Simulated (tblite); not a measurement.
C₅H₁₅BP₂.
SMILES with atom numbers: `[BH3-:1][P@+:2]1([PH2:3])[CH2:4][CH2:5][CH2:6][C@@H:7]1[CH3:8]` (hydrogens: H9, H10, H11 on B1; H12, H13 on P3; H14, H15 on C4; H16, H17 on C5; H18, H19 on C6; H20 on C7; H21, H22, H23 on C8)

Computed with GFN2-xTB (tblite), gas phase: L-BFGS steps from a force-field or distance-geometry start until the largest atomic force falls under 0.01 eV/Å.

Geometry at step 81:
```
atom  x, y, z in Å
B1     -2.3333   -0.0088    0.9595
P2     -0.8425    0.1533   -0.2949
P3     -1.1306    1.4119   -2.0588
C4     -0.3151   -1.4510   -1.0561
C5      1.2025   -1.3747   -1.1763
C6      1.7035   -0.7322    0.1109
C7      0.8998    0.5558    0.3010
C8      0.8744    1.0527    1.7386
H9     -3.2092   -0.4237    0.2647
H10    -1.9689   -0.7770    1.7911
H11    -2.5321    1.0945    1.3566
H12    -2.1265    2.1653   -1.4301
H13    -0.1637    2.3652   -1.7085
H14    -0.6130   -2.2525   -0.3744
H15    -0.7967   -1.6110   -2.0222
H16     1.6431   -2.3589   -1.3361
H17     1.4752   -0.7307   -2.0167
H18     1.5276   -1.4016    0.9563
H19     2.7716   -0.5074    0.0586
H20     1.3190    1.3346   -0.3490
H21     0.4412    2.0507    1.8023
H22     1.8865    1.0926    2.1369
H23     0.2825    0.3799    2.3567
```

Problem. What forces act on the atoms?

Solution. 
```json
{"atom": "B1", "Fx (eV/Å)": "0.042", "Fy (eV/Å)": "0.039", "Fz (eV/Å)": "-0.054"}
{"atom": "P2", "Fx (eV/Å)": "0.038", "Fy (eV/Å)": "0.008", "Fz (eV/Å)": "-0.001"}
{"atom": "P3", "Fx (eV/Å)": "-0.026", "Fy (eV/Å)": "0.182", "Fz (eV/Å)": "0.123"}
{"atom": "C4", "Fx (eV/Å)": "0.047", "Fy (eV/Å)": "0.012", "Fz (eV/Å)": "-0.013"}
{"atom": "C5", "Fx (eV/Å)": "0.058", "Fy (eV/Å)": "0.019", "Fz (eV/Å)": "0.025"}
{"atom": "C6", "Fx (eV/Å)": "-0.040", "Fy (eV/Å)": "0.075", "Fz (eV/Å)": "0.039"}
{"atom": "C7", "Fx (eV/Å)": "-0.052", "Fy (eV/Å)": "0.047", "Fz (eV/Å)": "0.027"}
{"atom": "C8", "Fx (eV/Å)": "0.048", "Fy (eV/Å)": "-0.005", "Fz (eV/Å)": "0.019"}
{"atom": "H9", "Fx (eV/Å)": "0.000", "Fy (eV/Å)": "-0.001", "Fz (eV/Å)": "-0.011"}
{"atom": "H10", "Fx (eV/Å)": "0.026", "Fy (eV/Å)": "0.003", "Fz (eV/Å)": "-0.043"}
{"atom": "H11", "Fx (eV/Å)": "-0.007", "Fy (eV/Å)": "0.018", "Fz (eV/Å)": "0.025"}
{"atom": "H12", "Fx (eV/Å)": "0.024", "Fy (eV/Å)": "-0.150", "Fz (eV/Å)": "-0.073"}
{"atom": "H13", "Fx (eV/Å)": "-0.049", "Fy (eV/Å)": "-0.106", "Fz (eV/Å)": "-0.023"}
{"atom": "H14", "Fx (eV/Å)": "-0.006", "Fy (eV/Å)": "0.008", "Fz (eV/Å)": "-0.040"}
{"atom": "H15", "Fx (eV/Å)": "-0.077", "Fy (eV/Å)": "-0.005", "Fz (eV/Å)": "0.032"}
{"atom": "H16", "Fx (eV/Å)": "0.010", "Fy (eV/Å)": "-0.025", "Fz (eV/Å)": "-0.010"}
{"atom": "H17", "Fx (eV/Å)": "-0.027", "Fy (eV/Å)": "-0.031", "Fz (eV/Å)": "-0.053"}
{"atom": "H18", "Fx (eV/Å)": "0.003", "Fy (eV/Å)": "-0.005", "Fz (eV/Å)": "-0.031"}
{"atom": "H19", "Fx (eV/Å)": "-0.036", "Fy (eV/Å)": "-0.062", "Fz (eV/Å)": "0.030"}
{"atom": "H20", "Fx (eV/Å)": "0.004", "Fy (eV/Å)": "-0.008", "Fz (eV/Å)": "0.020"}
{"atom": "H21", "Fx (eV/Å)": "-0.027", "Fy (eV/Å)": "-0.078", "Fz (eV/Å)": "-0.020"}
{"atom": "H22", "Fx (eV/Å)": "0.036", "Fy (eV/Å)": "0.031", "Fz (eV/Å)": "0.036"}
{"atom": "H23", "Fx (eV/Å)": "0.011", "Fy (eV/Å)": "0.036", "Fz (eV/Å)": "-0.005"}
```

The largest, 0.22 eV/Å, acts on P3; the rms over all components is 0.048 eV/Å. The forces sum to zero within rounding, as they must for an isolated molecule in no field.

Problem. Give the force on P3 in Eh/bohr and in nN.

Solution. 0.221 eV/Å ÷ 51.422 = 0.00430 Eh/bohr, and 0.221 eV/Å × 1.602 = 0.35 nN.

Problem. How far is this geometry from the end of the optimisation?

Solution. 0.093 eV above it, and 0.337 Å rms away after alignment. The bonds farthest from their final lengths, with half the difference of the two atoms' forces along the bond (positive lengthens):

```tsv
bond	now (Å)	final (Å)	force along bond (eV/Å)
P2–P3	2.186	2.178	0.00
P2–C7	1.885	1.877	-0.03
P3–H13	1.402	1.395	-0.12
B1–P2	1.955	1.948	-0.02
P3–H12	1.398	1.393	-0.15
P2–C4	1.852	1.851	0.00
```

The angle farthest from its final value is P2–P3–H13, 95.7° against 91.5°.

What follows is the cost of the whole relaxation. Time: 1.4 s of wall time. Hardware: an Arm Neoverse V1 with one thread, no GPU, shared host with 32 logical CPUs at a one-minute load of 13.
